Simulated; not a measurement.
`C=C[Si](F)(F)Cl` + SiH₄ → `C=C[Si](F)(F)[SiH3]` + HCl  (formal exchange of groups at the Si–Cl bond)

Isolated molecules relaxed with PBE0-D4/def2-TZVP; ΔE leaves out vibrations. CBS: MP2 limit from def2 TZ/QZ plus the TZ coupled-cluster correction, frozen cores. This one scheme is used for every species. Functionals use def2-TZVPP. B3LYP here is the variant with VWN-RPA as its local correlation; programs differ in this. Each species was taken in one conformer, which may not be the lowest.

`C=C[Si](F)(F)Cl`:

Z-matrix (Å, degrees):
```
Si
C 1 1.828
F 1 1.581 2 111.6
F 1 1.581 2 109.9 3 -118.7
Cl 1 2.027 2 112.5 3 120.4
C 2 1.330 1 122.0 3 119.8
H 2 1.088 1 118.8 3 -60.8
H 6 1.086 2 121.8 1 -0.3
H 6 1.086 2 121.8 1 179.7
```

SiH₄:

Z-matrix (Å, degrees):
```
Si
H 1 1.485
H 1 1.485 2 109.5
H 1 1.485 2 109.5 3 -120.0
H 1 1.485 2 109.5 3 120.0
```

`C=C[Si](F)(F)[SiH3]`:

Cartesian coordinates in Å:
```
C 0.212 -1.392 -1.891
C -0.338 -1.199 -0.694
Si -0.702 0.484 -0.038
F -0.494 1.526 -1.230
F -2.239 0.564 0.383
Si 0.595 1.157 1.794
H 0.448 -0.561 -2.549
H 0.442 -2.384 -2.268
H -0.553 -2.066 -0.071
H 0.159 2.491 2.282
H 0.447 0.161 2.890
H 2.024 1.219 1.391
```

HCl:

Cartesian coordinates in Å:
```
Cl 0.152 0.604 0.144
H -0.152 -0.604 -0.144
```

(1) Is it downhill or uphill in electronic energy at CCSD(T)/CBS, and by how much? (An estimate is asked.)

(2) What do these levels give: PBE-D4, PBE, B3LYP, SCS-MP2/def2-TZVPP, SCS-MP2/def2-QZVPP, CCSD/CBS(def2)? (Estimate.)

Largest T1 diagnostic among the species: 0.013.

Results:

(1) The calculation gave: Uphill: ΔE = +117.6 kJ/mol.

(2) Computed: PBE-D4 102.0, PBE 103.1, B3LYP 116.3, SCS-MP2/def2-TZVPP 125.9, SCS-MP2/def2-QZVPP 126.3, CCSD/CBS(def2) 119.0 kJ/mol.

From PBE to PBE0 (25 % exact exchange), in def2-TZVPP and without D4, ΔE moves by +6.9 kJ/mol. In def2-TZVPP, CCSD(T) changes the Hartree–Fock value by −17.2 kJ/mol (the triples alone add −1.4 kJ/mol) and MP2 changes it by −7.9 kJ/mol.

Wall-clock times of runs on species here (2 to 12 atoms): PBE-D4/def2-TZVPP single point (4 runs), 0.25 to 4.1 s each on 2 to 4 threads, plus one NVIDIA H100 GPU for one of the runs; PBE0-D4/def2-TZVP relaxation (4 runs), 0.65 to 34 s each on 2 to 4 threads, plus one NVIDIA H100 GPU for one of the runs. The processor was AMD EPYC 7R13 (where recorded). Some hosts and some GPUs were shared, so the times are rough. The program was a development build.
